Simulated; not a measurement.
Sc+, configuration [Ar] 3d1 4s1. All-electron calculation, non-relativistic Kohn-Sham, PW91, spin-polarised, spherical densities, point nucleus; open shells are filled with parallel spins first. Program: a radial shooting solver on a logarithmic mesh with Libxc functionals.

Unscreened Slater integrals over Kohn-Sham orbitals (cm^-1). They are taken over the spin-up orbitals.

\begin{tabular}{lr}
integral & value \\ \hline
F0(4s,4s) & 59384 \\
F0(4s,3d) & 72146 \\
G2(4s,3d) & 13577 \\
F0(4s,3p) & 75721 \\
G1(4s,3p) & 5235.7 \\
F0(4s,3s) & 76266 \\
G0(4s,3s) & 3617.4 \\
F0(3d,3d) & 121100 \\
F2(3d,3d) & 54342 \\
F4(3d,3d) & 33490 \\
F0(3d,3p) & 140720 \\
F2(3d,3p) & 64230 \\
G1(3d,3p) & 79941 \\
G3(3d,3p) & 47579 \\
F0(3d,3s) & 144850 \\
G2(3d,3s) & 59376 \\
F0(3p,3p) & 169610 \\
F2(3p,3p) & 85016 \\
F0(3p,3s) & 175840 \\
G1(3p,3s) & 116770 \\
F0(3s,3s) & 182800 \\
\end{tabular}

Derived for the open shells (J is the average intra-shell exchange parameter used in DFT+U). 3d: Racah B = F2/49 - 5 F4/441 = 729.3 cm^-1, C = 35 F4/441 = 2658 cm^-1, C/B = 3.64, F4/F2 = 0.616, J = (F2 + F4)/14 = 6274 cm^-1.

Time and hardware: the calculation behind this took 0.18 s of wall time on one thread (processor not recorded).
